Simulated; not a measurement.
The gradient vanishes at this geometry of BHN (point group C∞v).

```xyz
3

B      1.1617    -0.0460     0.0256
N     -0.0810     0.0031    -0.0018
H     -1.0807     0.0429    -0.0239
```
Charge 0, spin multiplicity 2.

**Question.** A frequency calculation with PBE/def2-TZVP, unrestricted as run follows. What does it show?

**Answer.** Minimum. Vibrational wavenumbers (cm⁻¹): 390, 390, 1865, 3766. At this point <S²> = 0.77.
